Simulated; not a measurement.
The numbers below are computed, except where a source is named.
Hf XIV, 59 electrons, occupied as [Kr] 4d(3/2: 4, 5/2: 5) 4f(5/2: 6, 7/2: 6) 5s2 (not the ground configuration).

Level of theory: Dirac Kohn-Sham, PBE, spin-unpolarised, spherical densities, finite nucleus; Fermi nuclear charge, rms radius 5.347 fm (a radial shooting solver on a logarithmic mesh with Libxc functionals).

Energy parts (hartree):
part                       energy
total                 -15033.2185
kinetic                16816.6158
electron-nucleus      -36852.8685
Hartree                 5302.7330
exchange-correlation    -299.6988

Orbitals (lengths in bohr, moments of r in powers of bohr; <r^-3> diverges for s and p1/2; r(90%) holds 90 % of the orbital's charge):
| orbital | occ. | eigenvalue (hartree) | <r^4> | r(90%) | <r^-3> | <r> |
|---|---|---|---|---|---|---|
| 1s1/2 | 2 | -2405.493 | 6.626e-07 | 0.0345 | - | 0.01899 |
| 2s1/2 | 2 | -419.5082 | 0.0001002 | 0.125 | - | 0.07977 |
| 2p1/2 | 2 | -401.2162 | 0.00006063 | 0.110 | - | 0.06611 |
| 2p3/2 | 4 | -357.4029 | 0.00008634 | 0.120 | 14850 | 0.07383 |
| 3s1/2 | 2 | -103.1946 | 0.003724 | 0.306 | - | 0.2081 |
| 3p1/2 | 2 | -95.06795 | 0.003302 | 0.298 | - | 0.1979 |
| 3p3/2 | 4 | -85.66748 | 0.004291 | 0.318 | 3325 | 0.2123 |
| 3d3/2 | 4 | -71.89466 | 0.002940 | 0.290 | 572.6 | 0.1861 |
| 3d5/2 | 6 | -69.84195 | 0.003186 | 0.296 | 491.6 | 0.1906 |
| 4s1/2 | 2 | -28.46986 | 0.08613 | 0.667 | - | 0.4650 |
| 4p1/2 | 2 | -25.12170 | 0.09389 | 0.683 | - | 0.4704 |
| 4p3/2 | 4 | -22.92823 | 0.1206 | 0.727 | 778.4 | 0.5015 |
| 4d3/2 | 4 | -17.39867 | 0.1499 | 0.771 | 118.2 | 0.5167 |
| 4d5/2 | 5 | -16.98748 | 0.1615 | 0.786 | 99.80 | 0.5269 |
| 5s1/2 | 2 | -10.73215 | 1.651 | 1.39 | - | 0.9916 |
| 4f5/2 | 6 | -10.03401 | 0.2894 | 0.911 | 19.40 | 0.5708 |
| 4f7/2 | 6 | -9.95468 | 0.2998 | 0.919 | 18.65 | 0.5764 |

The highest occupied level is 4f7/2 at -270.88 eV. The density falls to 0.001 e/bohr^3 at r = 2.01 bohr.

Cost: the run behind this took 0.24 s on one thread (processor not recorded).
